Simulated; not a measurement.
Candidate structures and what became of them. [Si(OH)4]+. Multiplicity 2 throughout.

Start A:

```xyz
9

O      0.6741     1.1566    -0.8841
Si    -0.0332    -0.0361    -0.0374
O     -1.0712     0.6756     0.9900
O     -0.7076    -1.0397    -1.1226
O      0.9719    -0.9369     0.8670
H      0.9543     1.9390    -0.4187
H     -1.1405     1.6256     0.9796
H     -1.1727    -1.8071    -0.8033
H      1.5251    -1.5772     0.4296
```
Charge +1, spin multiplicity 2.

Level of theory: PBE0/def2-TZVP, unrestricted.

|  | start | first stationary point | final structure | point group; torsions O1-Si2-O3-H7, O1-Si2-O4-H8 (°) | ΔE (kcal/mol) |
|---|---|---|---|---|---|
| A | torsions set: O1-Si2-O3-H7 = 0 deg, O1-Si2-O4-H8 = 180 deg | minimum | same bonds | C2; -32, -170 | 0.0 |
| B | torsions set: O1-Si2-O3-H7 = 180 deg, O1-Si2-O4-H8 = 180 deg | minimum | same bonds | C1; -159, -167 | 0.8 |
| C | torsions set: O1-Si2-O3-H7 = 60 deg, O1-Si2-O4-H8 = 90 deg | minimum | same bonds | C1; 133, 23 | 0.8 |
| D | torsions set: O1-Si2-O3-H7 = 90 deg, O1-Si2-O4-H8 = 0 deg | minimum | same bonds | C1; 133, 23 | 0.8 |
| E | flat 2D drawing taken as the geometry | saddle of order 3 (C2v; mode on H; against the end: O–Si 1.63/1.71 against 1.57/1.59/1.67/1.68 Å; sorted bond angles differing by up to 55°, perhaps another electronic state) | same bonds | C1; -112, -94 | 2.6 |

A symmetric start tends to keep its symmetry and may stop on a saddle point; such points were followed down their imaginary modes. ΔE is the electronic energy of the final structure above the lowest one found. Bonds are judged by distance (1.2 times the sum of covalent radii, 1.32 for bridging hydrogen, 1.5 where pieces are held stiffly; atoms across a flat four-ring of two O, N, S or halogen bridges, and doubly bridged s-block atoms, are not joined). A few starts can't show that the lowest structure is among them.
